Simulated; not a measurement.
Cl₂H₃NSn, SMILES `[NH2][SnH]([Cl])[Cl]`. Total charge 0; spin multiplicity 1. Sn takes the def2 core potential.

```tsv
atom	x (Å)	y (Å)	z (Å)
N1	-0.085	1.173	-0.602
Sn2	0.020	-0.600	0.317
Cl3	0.342	-2.130	-1.387
Cl4	1.926	-0.474	1.618
H5	-0.839	1.248	-1.273
H6	-0.122	1.963	0.028
H7	-1.242	-1.179	1.299
```

(1) What are the harmonic wavenumbers in cm⁻¹ at PBE0-D4/def2-TZVP (finite differences of forces, unscaled)? (Estimate.)

(2) Is this a minimum?

## Answers

(1) Computed: 53i, 104, 156, 167, 376, 385, 489, 555, 565, 650, 864, 1556, 1956, 3547, 3650.

(2) No: 1 imaginary mode, so it is a saddle point.

Wall-clock time of a run on this molecule: PBE0-D4/def2-TZVP vibrational analysis, 2.4 min. It ran on 4 threads of Arm Neoverse N1. Shared host; development build.
